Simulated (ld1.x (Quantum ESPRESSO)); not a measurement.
**What one change does to a pseudopotential (Np, RRKJ)**

```json
{
  "Element": "neptunium",
  "Generator": "ld1.x (Quantum ESPRESSO) 7.5",
  "Type": "norm-conserving RRKJ (Kleinman–Bylander form)",
  "Functional": "PBE",
  "Relativity": "scalar-relativistic",
  "Frozen core": "[Xe] 4f14 5d10",
  "Valence charge": "15",
  "Reference configuration": "5f4 6s2 6p6 6d1 7s1 7p0 (charge +1)",
  "Partial waves": "6p (bound): rc 2.95 bohr; 6d (bound): rc 3.50 bohr; 5f (bound): rc 1.85 bohr; 6s (bound): rc 1.45 bohr",
  "Local potential": "the s channel",
  "Core correction": "none"
}
```

Occupied shells without a wave of their own: 7s. They enter only through the test configuration that unscreens the potential.

All-electron outer shells of the reference configuration (PBE, scalar-relativistic, ld1.x):

| shell | level (eV) | outermost node (bohr) | outermost maximum (bohr) |
| --- | --- | --- | --- |
| 5p | -223.52 | 0.40 | 0.69 |
| 5d | -110.81 | 0.42 | 0.78 |
| 6s | -56.13 | 0.76 | 1.32 |
| 6p | -30.17 | 0.87 | 1.58 |
| 5f | -10.42 | 0.43 | 1.02 |
| 7s | -9.45 | 1.70 | 3.25 |
| 6d | -7.90 | 1.05 | 2.29 |
| 7p | -5.38 | 2.14 | 4.39 |

Change: wave 6p (bound): rc 2.95 bohr becomes 6p (bound): rc 3.66 bohr.

Cutoffs: the cutoffs (Ry, on a coarse ladder) from which the occupation-weighted sum of valence levels, in a spherical-Bessel basis at the reference potential, stays within 10 and 1 mRy of its value at 400 Ry; they do not see the model core or the augmentation charge, which bear on the density cutoff. Errors are all-electron minus pseudo energies relative to the spin-unpolarised reference configuration.

What does the change do?

The potential gets neither clearly harder nor softer (70 Ry and 100 Ry → 70 Ry and 100 Ry); the f channel sets the loose cutoff, while the largest relative change is in p, which becomes softer; the errors of the 7 common tests hardly move; neither file shows a bound ghost.

```csv
quantity,base,changed
"cutoff, loose",70 Ry,70 Ry
"cutoff, tight",100 Ry,100 Ry
loose cutoff by channel (10 mRy a level),"p 10 Ry, d 8 Ry, f 55 Ry, s 50 Ry","p 8 Ry, d 8 Ry, f 55 Ry, s 50 Ry"
bound ghosts,none,none
"largest miss of a reference level, eV",0.09,0.09
"error for 5f4 6s2 6p6 6d1 7s2 7p0, meV [ΔE -6.82 eV]",+70,+69
"error for 5f4 6s2 6p6 6d1 7s0 7p0, meV [ΔE 12.25 eV]",-116,-120
"error for 5f4 6s2 6p6 6d0 7s0 7p0, meV [ΔE 30.60 eV]",-146,-167
"error for 5f3 6s2 6p6 6d2 7s2 7p0, meV [ΔE -3.57 eV]",+225,+211
"error for 5f4 6s2 6p6 6d1 7s0 7p2, meV [ΔE -0.06 eV]",+72,-69
"error for 5f3 6s2 6p6 6d1 7s2 7p0, meV [ΔE 2.78 eV]",+295,+277
"error for 5f3 6s2 6p6 6d2 7s1 7p0, meV [ΔE 3.71 eV]",+129,+116
```

Base: The 7s level has no wave, so the channel is fitted at the deeper level alone: the likely source of the large errors. Changed file: The 7s level has no wave, so the channel is fitted at the deeper level alone: the likely source of the large errors.

Run times: of two timed runs behind this, the shorter took 2 s of wall time and the longer 2.1 s, on one thread (processor not recorded).
